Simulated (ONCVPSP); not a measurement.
## LDA (Perdew-Zunger) ONCV dataset for V, scalar-relativistic all-electron reference.

Input for ONCVPSP 4.0.1:

```
# ATOM AND REFERENCE CONFIGURATION
# atsym  z   nc   nv     iexc    psfile
  V 23.00    3    4        3      upf
#
#   n    l    f
    1    0    2.00
    2    0    2.00
    2    1    6.00
    3    0    2.00
    3    1    6.00
    3    2    3.00
    4    0    1.75
#
# PSEUDOPOTENTIAL AND OPTIMIZATION
# lmax
    2
#
#   l,   rc,      ep,       ncon, nbas, qcut
    0    1.45    0.00    4    7    9.80
    1    1.60    0.00    5    9   10.50
    2    1.55    0.00    3    8    8.60
#
# LOCAL POTENTIAL
# lloc, lpopt,  rc(5),   dvloc0
    4    1    1.40   -1.00
#
# VANDERBILT-KLEINMAN-BYLANDER PROJECTORs
# l, nproj, debl
    0    2    1.00
    1    2    1.30
    2    2    3.70
#
# MODEL CORE CHARGE
# icmod, fcfact, rcfact
    2    0.30    0.70
#
# LOG DERIVATIVE ANALYSIS
# epsh1, epsh2, depsh
   -4.00    5.00    0.02
#
# OUTPUT GRID
# rlmax, drl
    6.00    0.01
#
# TEST CONFIGURATIONS
# ncnf
    4
# nvcnf
#   n    l    f
    4
    3    0    2.00
    3    1    6.00
    3    2    3.00
    4    0    2.00
#
    4
    3    0    2.00
    3    1    6.00
    3    2    3.00
    4    0    1.00
#
    4
    3    0    2.00
    3    1    6.00
    3    2    3.00
    4    0    0.00
#
    5
    3    0    2.00
    3    1    6.00
    3    2    3.00
    4    0    0.00
    4    1    2.00
#
```

Command:

```bash
oncvpsp.x < V.dat > V.out
```

Resulting log (shortened: citation, most of the input echo, consistency checks and plot data are left out):

```
ONCVPSP  (Optimized Norm-Conservinng Vanderbilt PSeudopotential)
scalar-relativistic version 4.0.1

#   n    l    f        energy (Ha)
    1    0    2.00    -1.9671779E+02
    2    0    2.00    -2.2154179E+01
    2    1    6.00    -1.8543608E+01
    3    0    2.00    -2.6315148E+00
    3    1    6.00    -1.6807854E+00
    3    2    3.00    -2.6220131E-01
    4    0    1.75    -2.3338570E-01

Reference configufation results
  iterations    24
  all-electron total energy (Ha)   -9.47006913D+02

Begin loop to  construct optimized pseudo wave functions
and semi-local pseudopoentials for all angular momenta

Calculating optimized projector #   1

 for l=   0

    Fraction of norm inside rc  0.908752
    Optimizing pswf for qcut=   9.79 a_B^-1,  ecut=  47.88 Ha
    Residual kinetic energy error=  1.44D-07 Ha

    Energy error per electron        Cutoff
         Ha          eV             Ha
         0.01000     0.27211       21.26
         0.00100     0.02721       28.72
         0.00010     0.00272       34.65
         0.00001     0.00027       39.49

Calculating optimized projector #   2

 for l=   0

    Fraction of norm inside rc  0.040126
    Optimizing pswf for qcut=   9.79 a_B^-1,  ecut=  47.88 Ha
    Residual kinetic energy error=  5.34D-08 Ha

    Energy error per electron        Cutoff
         Ha          eV             Ha
         0.01000     0.27211       13.24
         0.00100     0.02721       24.30
         0.00010     0.00272       31.91
         0.00001     0.00027       38.00

WARNING wellstate: negative energy specified for n= 4 l=  1
WARNING scattering state with energy  0.25000000
WARNING will be used for the first projector

   Wellstate for l =  1  n =  4
     eigenvalue =   0.2500
     asymptotic potential =   0.7500
     half-point radius =  3.0238

Calculating optimized projector #   1

 for l=   1

    Fraction of norm inside rc  0.909505
    Optimizing pswf for qcut=  10.51 a_B^-1,  ecut=  55.21 Ha
    Residual kinetic energy error=  1.96D-08 Ha

    Energy error per electron        Cutoff
         Ha          eV             Ha
         0.01000     0.27211       17.83
         0.00100     0.02721       22.99
         0.00010     0.00272       27.34
         0.00001     0.00027       31.10

Calculating optimized projector #   2

 for l=   1

    Fraction of norm inside rc  0.094711
    Optimizing pswf for qcut=  10.51 a_B^-1,  ecut=  55.21 Ha
    Residual kinetic energy error=  5.78D-09 Ha

    Energy error per electron        Cutoff
         Ha          eV             Ha
         0.01000     0.27211       14.96
         0.00100     0.02721       20.62
         0.00010     0.00272       25.50
         0.00001     0.00027       29.42

   Wellstate for l =  2  n =  5
     eigenvalue =   3.4378
     asymptotic potential =   3.9378
     half-point radius =  2.6942

Calculating optimized projector #   1

 for l=   2

    Fraction of norm inside rc  0.659596
    Optimizing pswf for qcut=   8.60 a_B^-1,  ecut=  36.96 Ha
    Residual kinetic energy error=  3.55D-05 Ha

    Energy error per electron        Cutoff
         Ha          eV             Ha
         0.01000     0.27211       25.72
         0.00100     0.02721       30.83
         0.00010     0.00272       34.84
         0.00001     0.00027       98.66

Calculating optimized projector #   2

 for l=   2

    Fraction of norm inside rc  0.169895
    Optimizing pswf for qcut=   8.60 a_B^-1,  ecut=  36.96 Ha
    Residual kinetic energy error=  7.49D-04 Ha

    Energy error per electron        Cutoff
         Ha          eV             Ha
         0.01000     0.27211       30.60
         0.00100     0.02721       36.36
         0.00010     0.00272      113.53
         0.00001     0.00027      191.42

Construct Vanderbilt / Kleinmman-Bylander projectors

B matrix Hermiticity error, ll=   0
   1   2    1.8154E-04

  Orthonormal projector coefficients  7.5794E+00 -2.5432E-01

B matrix Hermiticity error, ll=   1
   1   2    1.8558E-04

  Orthonormal projector coefficients -1.5067E+00 -4.6539E-02

B matrix Hermiticity error, ll=   2
   1   2   -2.1865E-04

  Orthonormal projector coefficients -6.8191E+00 -2.0248E+00

Model core correction analysis
  based on d2Exc/dn_idn_j

d2excae - all-electron derivatives

   -3.985786D-02   -3.697561D-02   -2.580046D-02   -2.718787D-03
   -3.697577D-02   -3.520362D-02   -2.553132D-02   -3.410358D-03
   -2.580089D-02   -2.553161D-02   -2.316040D-02   -9.621409D-03
   -2.718730D-03   -3.410113D-03   -9.618149D-03   -2.984588D-02

d2excps - pseudofunction derivatives with no core correction

   -4.455746D-02   -4.094942D-02   -2.820641D-02   -3.173098D-03
   -4.095025D-02   -3.873588D-02   -2.827956D-02   -3.744674D-03
   -2.820737D-02   -2.827987D-02   -2.537408D-02   -9.653629D-03
   -3.173142D-03   -3.744462D-03   -9.650377D-03   -2.988556D-02

rms 2nd derivative error    2.479625E-03

amplitude prefactor, scale prefactor
    9.5378    1.1992

d2excps - pseudofunction derivatives with core correction

   -3.880247D-02   -3.690166D-02   -2.686411D-02   -2.706186D-03
   -3.690221D-02   -3.565157D-02   -2.717922D-02   -3.419988D-03
   -2.686489D-02   -2.717943D-02   -2.492708D-02   -9.549126D-03
   -2.706147D-03   -3.419747D-03   -9.545872D-03   -2.984748D-02

rms 2nd derivative error    8.714876E-04

Pseudoatom total energy  -71.173048

Diagnostic tests using Vanderbilt-Kleinman-Bylander pseudopotentials
  1 or more projectors used as specified by nproj input data

   l    rcore       rmatch      e in        delta e   norm test  slope test

   0   1.4510834   1.4951414  -2.6315148  -0.0000017   1.0001458   1.0001434
   0   1.4510834   1.4951414  -0.2333857   0.0000038   1.0000378   1.0000341

   1   1.6064161   1.6551903  -1.6807854  -0.0000106   1.0001335   1.0001349
   1   1.6064161   1.6551903   0.2500000   0.0000021   1.0001627   1.0001627

   2   1.5590790   1.6064161  -0.2622013  -0.0000762   0.9999793   0.9997568
   2   1.5590790   1.6064161   3.4377987  -0.0003948   1.0001559   1.0001559

 Testing for bound ghosts
   n   l    E NL Schr. Eq   E Basis Diag.   E Cutoff

   1   0       -2.631517       -2.631511     90.03
   2   0       -0.233382       -0.105146     90.03

   2   1       -1.680796       -1.680785    153.58

   3   2       -0.262278       -0.256560    141.63

 Testing for highly-localized positive-energy ghosts
       l    <radius>/rc     E Basis Diag.   E Cutoff

Test configuration 0

   n   l     f        eae           eps        diff
   1   0  2.0000 -196.71778851
   2   0  2.0000  -22.15417891
   2   1  6.0000  -18.54360751
   3   0  2.0000   -2.63151484   -2.63151652   -1.68D-06
   3   1  6.0000   -1.68078538   -1.68079598   -1.06D-05
   3   2  3.0000   -0.26220131   -0.26227756   -7.62D-05
   4   0  1.7500   -0.23338570   -0.23338186    3.83D-06

    Total energies and differences
      AE_ref= -9.47006913D+02  AE_tst= -9.47006913D+02  dif=  0.00D+00
      PS_ref= -7.11730483D+01  PS_tst= -7.11730483D+01  dif= -8.53D-14
      PSP excitation error=  8.53D-14

Test configuration 1

   n   l     f        eae           eps        diff
   1   0  2.0000 -196.65188441
   2   0  2.0000  -22.08950677
   2   1  6.0000  -18.47882682
   3   0  2.0000   -2.56610562   -2.56602684    7.88D-05
   3   1  6.0000   -1.61530065   -1.61526347    3.72D-05
   3   2  3.0000   -0.19771537   -0.19772486   -9.48D-06
   4   0  2.0000   -0.17833988   -0.17834569   -5.80D-06

    Total energies and differences
      AE_ref= -9.47006913D+02  AE_tst= -9.47058325D+02  dif= -5.14D-02
      PS_ref= -7.11730483D+01  PS_tst= -7.12244655D+01  dif= -5.14D-02
      PSP excitation error=  4.94D-06

Test configuration 2

   n   l     f        eae           eps        diff
   1   0  2.0000 -196.93740089
   2   0  2.0000  -22.36909328
   2   1  6.0000  -18.75893398
   3   0  2.0000   -2.84834492   -2.84870860   -3.64D-04
   3   1  6.0000   -1.89769501   -1.89793083   -2.36D-04
   3   2  3.0000   -0.47467879   -0.47501180   -3.33D-04
   4   0  1.0000   -0.41034379   -0.41030611    3.77D-05

    Total energies and differences
      AE_ref= -9.47006913D+02  AE_tst= -9.46766495D+02  dif=  2.40D-01
      PS_ref= -7.11730483D+01  PS_tst= -7.09326268D+01  dif=  2.40D-01
      PSP excitation error= -3.83D-06

Test configuration 3

   n   l     f        eae           eps        diff
   1   0  2.0000 -197.27289633
   2   0  2.0000  -22.69575357
   2   1  6.0000  -19.08636032
   3   0  2.0000   -3.17693991   -3.17812287   -1.18D-03
   3   1  6.0000   -2.22594167   -2.22671932   -7.78D-04
   3   2  3.0000   -0.79322808   -0.79408426   -8.56D-04

    Total energies and differences
      AE_ref= -9.47006913D+02  AE_tst= -9.46231963D+02  dif=  7.75D-01
      PS_ref= -7.11730483D+01  PS_tst= -7.03980485D+01  dif=  7.75D-01
      PSP excitation error= -4.96D-05

Test configuration 4

   n   l     f        eae           eps        diff
   1   0  2.0000 -196.75157057
   2   0  2.0000  -22.18478316
   2   1  6.0000  -18.57424083
   3   0  2.0000   -2.66502086   -2.66547831   -4.57D-04
   3   1  6.0000   -1.71405235   -1.71437080   -3.18D-04
   3   2  3.0000   -0.29021316   -0.29057376   -3.61D-04
   4   1  2.0000   -0.10018770   -0.10017782    9.89D-06

    Total energies and differences
      AE_ref= -9.47006913D+02  AE_tst= -9.46801086D+02  dif=  2.06D-01
      PS_ref= -7.11730483D+01  PS_tst= -7.09672288D+01  dif=  2.06D-01
      PSP excitation error=  7.40D-06
```

The run took about 2.8 s on one core of a shared server CPU.
